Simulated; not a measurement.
Spin polarisation of the 3d7 shell in the cobalt ion Co2+. Start: [Ar] 3d(up 3.5, down 3.5); electrons of 3d are moved from spin down to spin up, other shells keep equal spins. All-electron calculation, non-relativistic Kohn-Sham, PBE, spin-polarised, spherical densities, point nucleus. Program: a radial shooting solver on a logarithmic mesh with Libxc functionals. Estimate the energy gained and the exchange splitting at a moment of 3 Bohr magnetons.

Answer. At moment 3 the spin-polarisation energy is -2.270 eV and the 3d exchange splitting 3.029 eV, that is 1.010 eV per Bohr magneton; E = -I m^2/4 would give I = 1.009 eV.

Cost: of two timed runs behind this, the shorter needed 0.12 s of wall time and the longer 0.13 s, on one thread (processor not recorded).
